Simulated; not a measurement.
One change: `C=C[SiH2]I` becomes `C=C[SiH2][SnH3]`.

PBE0-D4/def2-TZVP geometries, multiplicity 1. Each molecule was computed in one conformer, which needn't be the lowest.

Elements past krypton have def2 core potentials.

```json
{"property": "size of the dipole moment (ωB97M-V/def2-TZVPP) / D", "`C=C[SiH2]I`": "2.04"}
{"property": "size of the dipole moment (B3LYP/def2-TZVPP) / D", "`C=C[SiH2]I`": "1.95"}
{"property": "HOMO–LUMO gap (PBE/def2-TZVPP) / eV", "`C=C[SiH2]I`": "4.33"}
{"property": "HOMO energy (PBE0/def2-TZVPP) / eV", "`C=C[SiH2]I`": "-7.52"}
{"property": "LUMO energy (ωB97M-V/def2-TZVPP) / eV", "`C=C[SiH2]I`": "0.84"}
{"property": "LUMO energy (PBE/def2-TZVPP) / eV", "`C=C[SiH2]I`": "-2.07"}
```

What does the change do to each property? (Best estimate.)

The program gave:
```csv
property,`C=C[SiH2][SnH3]`,shift
size of the dipole moment (ωB97M-V/def2-TZVPP) / D,1.11,-0.93
size of the dipole moment (B3LYP/def2-TZVPP) / D,1.10,-0.85
HOMO–LUMO gap (PBE/def2-TZVPP) / eV,4.69,0.36
HOMO energy (PBE0/def2-TZVPP) / eV,-7.41,0.11
LUMO energy (ωB97M-V/def2-TZVPP) / eV,1.17,0.33
LUMO energy (PBE/def2-TZVPP) / eV,-1.72,0.35
```

With PBE0 the HOMO rises by 0.11 eV and the LUMO rises by 0.38 eV, so the gap widens by about 0.27 eV. PBE moves the HOMO by -0.01 eV and ωB97M-V by 0.23 eV. Dipoles are sizes alone; their direction can turn.

B3LYP here is the variant with VWN-RPA as its local correlation; programs differ in this.

Spin–orbit coupling is left out; it splits and shifts lone-pair levels of the heavy atoms by tenths of an eV.

Positive LUMOs are unbound, so they and the gaps depend on the basis.

Wall-clock times of runs on species here (9 to 12 atoms): PBE0-D4/def2-TZVPP single point (2 runs), 2.3 to 2.6 s each; wB97M-V/def2-TZVPP single point (2 runs), 7 to 10 s each; B97M-V/def2-TZVPP single point, 9 s; PBE0-D4/def2-TZVP relaxation (2 runs), 23 to 30 s each; PBE0-D4/def2-TZVP vibrational analysis, 1.8 min. They ran on 4 threads of Arm Neoverse V1 or Intel Xeon 6975P-C (where recorded). Some hosts were shared with other jobs. The program was a development build.
